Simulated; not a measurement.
## Reading a saddle point

A first-order saddle point of C₂H₈SSi, singlet, PBE0-D4/def2-TZVP, with one imaginary mode of 1307i cm⁻¹:

Si1  (-0.976, 1.141, 0.628)
C2  (0.645, -0.122, 0.249)
C3  (0.566, -0.937, -1.029)
S4  (-2.247, -0.207, 1.450)
H5  (-0.531, -0.425, 0.897)
H6  (-0.328, 2.192, 1.458)
H7  (-1.138, 1.648, -0.761)
H8  (1.227, 0.802, 0.122)
H9  (1.158, -0.647, 1.063)
H10  (-0.048, -1.828, -0.885)
H11  (0.117, -0.357, -1.838)
H12  (1.556, -1.259, -1.355)
(Å)

Program: an electronic-structure code. Basis: def2-TZVPP and def2-QZVPP. Cores are frozen in the correlated methods. Extrapolation: Hartree–Fock as exp(−7.88 √X), correlation as X^−2.97.

Question: Which contacts change along the imaginary mode, and what lies on either side? (Judge from chemistry; the calculation decides.)

Answer: By the calculation: The step is C₂H₈SSi (CC[SiH2]S) → SiH₂S ([SiH2][S]) + C₂H₆ (CC), with the molecules in contact on both sides. Shortening one way: C2–H5; lengthening the same way: Si1–C2, S4–H5.
```
  pair  one side (Å)  saddle (Å)  other side (Å)
 C2–H5          3.42        1.38            1.09
Si1–C2          1.87        2.09            3.18
 S4–H5          1.34        1.82            3.64
```

Question: Which side is lower, and how far does the saddle lie above each? (Judge from chemistry; the value comes from the calculation.)

Answer: By the calculation: The side with Si1–C2, S4–H5 short is lower by 102.2 kJ/mol; the saddle lies 229.9 kJ/mol above it and 127.7 kJ/mol above the other (CCSD(T) at an estimated basis limit (MP2 extrapolated from triple and quadruple zeta, plus CCSD(T) − MP2 in triple zeta); electronic energies).

T1 diagnostic: at most 0.016.

Labels in which every atom is bracketed show which atoms are joined, not bond orders.

For scale, one of the runs: CCSD(T)/def2-TZVPP, 258 basis functions, launched by `dft run in.yaml --threads 4 --pin off --events-out ev --progress --plain --max-ram 9574MiB`. Time: 100 s of wall clock on 4 CPU threads of an Arm Neoverse V2; the host was shared. Peak host memory: 5.6 GiB.
